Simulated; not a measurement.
Stepwise reaction of `COB(N)OC` with ammonia, as a gas-phase model of exchange steps in deposition or etching. ΔE in kJ/mol.

Calculated with an electronic-structure code (gas phase, PBE0-D4/def2-TZVP geometries, no zero-point term in ΔE). CBS: MP2 limit from def2 TZ/QZ plus the TZ coupled-cluster correction, frozen cores. This one scheme is used for every species. DFT in def2-TZVPP. B3LYP here is the variant with VWN-RPA as its local correlation; programs differ in this. One conformer a species, not always the lowest.

```
step                              reaction  PBE-D4  B3LYP-D4  ωB97M-V  CCSD(T)/CBS
   1  `COB(N)OC` + NH₃ → `COB(N)N` + CH₃OH    36.3      39.8     39.3         39.8
   2    `COB(N)N` + NH₃ → `NB(N)N` + CH₃OH    38.0      40.4     39.9         39.7
```

**Question.** By hand: ΔE of the 2 steps together at CCSD(T)/CBS.

**Answer.** (39.8) + (39.7) = 79.5 kJ/mol, or 39.8 kJ/mol a step.

In ΔE the steps differ by no more than 0.1 kJ/mol. All are uphill at CCSD(T)/CBS. PBE-D4 differs from CCSD(T)/CBS by -3.5 to -1.7 kJ/mol a step. Isolated molecules leave out the surface, adducts and barriers. Largest T1 diagnostic: 0.011.

Wall times of runs on species here (4 to 14 atoms): PBE-D4/def2-TZVPP single point (5 runs), 1.1 to 4.3 s each; PBE0-D4/def2-TZVP vibrational analysis (4 runs), 7.5 s to 2.2 min each. They ran on 2 to 8 threads of various AMD EPYC and Arm Neoverse processors (where recorded). Some hosts were shared, so the times are rough. The program was a development build.
